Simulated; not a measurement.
One composition, many first guesses: CH7Si2, drawn as [SiH3][CH][SiH3]. Multiplicity 2 throughout.

Start A:

```xyz
10

Si     1.6117     0.1493     0.0000
C      0.0004    -0.7810     0.0000
Si    -1.6109     0.1493     0.0000
H      2.8815     0.8824     0.0000
H      2.3468    -1.1240     0.0000
H      0.8800     1.4164     0.0000
H      0.0004    -1.8661     0.0000
H     -2.8831     0.8838     0.0000
H     -2.3465    -1.1248     0.0000
H     -0.8802     1.4148     0.0000
```
Charge 0, spin multiplicity 2.

Calculation: PBE0/def2-TZVP, unrestricted as run.

```
                                                            start                                                                                                                   first stationary point                                       final structure  point group; torsions Si1-C2-Si3-H8, H4-Si1-C2-Si3 (°)  ΔE (kcal/mol)
-  --------------------------------------------------------------  ---------------------------------------------------------------------------------------------------------------------------------------  ----------------------------------------------------  ------------------------------------------------------  -------------
A                           flat 2D drawing taken as the geometry       saddle of order 2 or more (C2v; mode on H; against the end: another conformation, H–Si–C–Si torsions 0/180° against 3/16/150/168°)  complex of CH5Si2 + H2 (closest contact H···H 2.8 Å)                                                      C1           40.3
B   torsions set: Si1-C2-Si3-H8 = -60 deg, H4-Si1-C2-Si3 = 60 deg                                                                                                                                  minimum                                            same bonds                                               C2v; 1, 0            0.0
C                         reference geometry (rough xTB geometry)                                                                                                                                  minimum                                            same bonds                                          C2v; -121, 121            0.0
D   torsions set: Si1-C2-Si3-H8 = 60 deg, H4-Si1-C2-Si3 = -60 deg                                                                                                                                  minimum                                            same bonds                                          C2v; 122, -120            0.0
E    torsions set: Si1-C2-Si3-H8 = 0 deg, H4-Si1-C2-Si3 = 180 deg    first-order saddle (Cs; mode on H; against the end: another conformation, H–Si–C–Si torsions 1/58/60/119/121/179° against 0/120/121°)                                            same bonds                                            C2v; 0, -120            0.0
F  torsions set: Si1-C2-Si3-H8 = 120 deg, H4-Si1-C2-Si3 = 180 deg    first-order saddle (Cs; mode on H; against the end: another conformation, H–Si–C–Si torsions 0/58/60/120/121/179° against 0/120/121°)                                            same bonds                                           C2v; 121, 120            0.0
G  torsions set: Si1-C2-Si3-H8 = 120 deg, H4-Si1-C2-Si3 = -60 deg  first-order saddle (Cs; mode on H; against the end: another conformation, H–Si–C–Si torsions 1/59/60/120/121/179° against 0/1/120/121°)                                            same bonds                                          C2v; 121, -121            0.0
```

A symmetric start tends to keep its symmetry and may stop on a saddle point; such points were followed down their imaginary modes. ΔE is the electronic energy of the final structure above the lowest one found. Bonds are judged by distance (1.2 times the sum of covalent radii, 1.32 for bridging hydrogen, 1.5 where pieces are held stiffly; atoms across a flat four-ring of two O, N, S or halogen bridges, and doubly bridged s-block atoms, are not joined). A few starts can't show that the lowest structure is among them.
A: Which piece holds the spin is not read from the run.
A: Distances between the pieces and their soft modes are only loosely converged.
